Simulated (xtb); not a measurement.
Intended: H9PSi3, charge +1, doublet, geometry from GFN2-xTB (a state made from the parent by changing its charge; the spin is typed, not shown lowest), GFN2-xTB (xtb 6.7.1).

Here is a job for xtb.
```
$ xtb mol.xyz --gfn 2 --uhf 1 --json

# file mol.xyz
13

Si    -0.76269209     1.81264430    -1.17752802
P      0.00471359    -0.00497380    -0.01293666
Si     2.25368306    -0.34757417     0.26066513
Si    -1.49382621    -1.46128209     0.92595130
H      0.46636718     2.48448747    -1.58733297
H     -1.56421063     2.52973589    -0.18929405
H     -1.53400354     1.21340005    -2.26357662
H      2.84356753     0.48195750    -0.78533161
H      2.39598724    -1.78812083     0.06958047
H      2.50046027     0.11265064     1.62515535
H     -0.71985620    -2.69107204     1.06320692
H     -2.57454756    -1.50552230    -0.05453140
H     -1.84477451    -0.81594199     2.18893598

# file .CHRG
2
```

The log (banner, timings and long lists left out):

```
   ID    Z sym.   atoms
    1   14 Si     1, 3, 4
    2   15 P      2
    3    1 H      5-13

           -------------------------------------------------
          |                Calculation Setup                |
           -------------------------------------------------

           -------------------------------------------------
          |                 G F N 2 - x T B                 |
           -------------------------------------------------

          ...................................................
          :                      SETUP                      :
          :.................................................:
          :  # basis functions                  49          :
          :  # atomic orbitals                  45          :
          :  # shells                           21          :
          :  # electrons                        24          :
          :  max. iterations                   250          :
          :  Hamiltonian                  GFN2-xTB          :
          :  restarted?                      false          :
          :  GBSA solvation                  false          :
          :  PC potential                    false          :
          :  electronic temp.          300.0000000     K    :
          :  accuracy                    1.0000000          :
          :  -> integral cutoff          0.2500000E+02      :
          :  -> integral neglect         0.1000000E-07      :
          :  -> SCF convergence          0.1000000E-05 Eh   :
          :  -> wf. convergence          0.1000000E-03 e    :
          :  Broyden damping             0.4000000          :
          :  net charge                          2          :
          :  unpaired electrons                  1          :
          ...................................................

 iter      E             dE          RMSdq      gap      omega  full diag
   1    -11.2421576 -0.112422E+02  0.125E+01    1.10       0.0  T
   2    -11.3588949 -0.116737E+00  0.666E+00    0.92       1.0  T
   3    -11.3619223 -0.302738E-02  0.211E+00    0.73       1.0  T
   4    -11.3631387 -0.121645E-02  0.140E+00    0.87       1.0  T
   5    -11.3647651 -0.162638E-02  0.663E-01    0.78       1.0  T
   6    -11.3649322 -0.167119E-03  0.223E-01    0.81       1.0  T
   7    -11.3649720 -0.397943E-04  0.136E-01    0.82       1.0  T
   8    -11.3649923 -0.202398E-04  0.273E-02    0.82       1.0  T
   9    -11.3649935 -0.119270E-05  0.133E-02    0.82       2.1  T
[...]
         :: total energy             -11.264358596808 Eh    ::
[...]
    12   1 H        0.919     0.044     2.393     2.420
    13   1 H        0.919     0.060     2.195     2.317

 Mol. C6AA /au·bohr⁶  :       3107.860833
 Mol. C8AA /au·bohr⁸  :     152758.657240
 Mol. α(0) /au        :        100.853371

Wiberg/Mayer (AO) data.
largest (>0.10) Wiberg bond orders for each atom

 ---------------------------------------------------------------------------
     #   Z sym  total        # sym  WBO       # sym  WBO       # sym  WBO
 ---------------------------------------------------------------------------
     1  14 Si   3.399 --     5 H    0.874     7 H    0.824     6 H    0.824
                             2 P    0.771
     2  15 P    3.048 --     3 Si   0.771     1 Si   0.771     4 Si   0.769
                            10 H    0.116    13 H    0.115
     3  14 Si   3.398 --     8 H    0.867     9 H    0.844    10 H    0.809
                             2 P    0.771
     4  14 Si   3.401 --    11 H    0.864    12 H    0.851    13 H    0.810
                             2 P    0.769
     5   1 H    0.998 --     1 Si   0.874
     6   1 H    0.996 --     1 Si   0.824
     7   1 H    0.992 --     1 Si   0.824
     8   1 H    0.997 --     3 Si   0.867
     9   1 H    0.995 --     3 Si   0.844
    10   1 H    0.994 --     3 Si   0.809     2 P    0.116
    11   1 H    0.998 --     4 Si   0.864
    12   1 H    0.996 --     4 Si   0.851
    13   1 H    0.996 --     4 Si   0.810     2 P    0.115
 ---------------------------------------------------------------------------

Topologies differ in total number of bonds
Writing topology from bond orders to xtbtopo.mol

molecular dipole:
                 x           y           z       tot (Debye)
 q only:       -0.056       0.039       0.107
   full:       -0.100       0.050       0.166       0.507
molecular quadrupole (traceless):
                xx          xy          yy          xz          yz          zz
 q only:        9.740      -0.418       0.435       0.819     -12.666     -10.174
  q+dip:        9.917      -0.744       0.027       1.114     -12.574      -9.944
   full:        9.813      -0.753       0.002       1.109     -12.423      -9.814

           -------------------------------------------------
          | TOTAL ENERGY              -11.264358596808 Eh   |
          | GRADIENT NORM               0.040329440387 Eh/α |
          | HOMO-LUMO GAP               0.816703600743 eV   |
           -------------------------------------------------

normal termination of xtb
```

Find the mistake and give the fix.

A .CHRG file left from another job sets the charge, as no --chrg was typed. The run ends without an error, but with the wrong result: -11.26436 Eh against -11.87426 Eh for the correct input (382.7 kcal/mol). Signs: gap 0.82 eV in place of 3.28 eV; gradient norm 0.040 Eh/bohr in place of 0.000 Eh/bohr. Mend: delete the file or type --chrg.
```diff
-$ xtb mol.xyz --gfn 2 --uhf 1 --json
+$ xtb mol.xyz --gfn 2 --chrg 1 --uhf 1 --json
-# file .CHRG
-2
-
```
